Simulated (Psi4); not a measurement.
Psi4 was given this input:
```
memory 2 GB

molecule {
1 1
N     0.00000000    0.00000000   -2.66504483
O     0.00000000    0.00000000    0.49092931
}

set {
  basis 6-31g*
  stability_analysis check
  scf_type pk
}

energy('scf')
print_variables()
```

**Question.** What does this run give for the nuclear repulsion energy, total energy, number of basis functions?

**Answer.** 
* **nuclear repulsion energy**: 9.3898 Eh
* **total energy**: -127.915253 Ha (closed-shell restricted Hartree–Fock; with the bond of NO⁺ stretched to three times its length, this state lies far above the open-shell solution, so it isn't the ground state)
* **number of basis functions**: 30
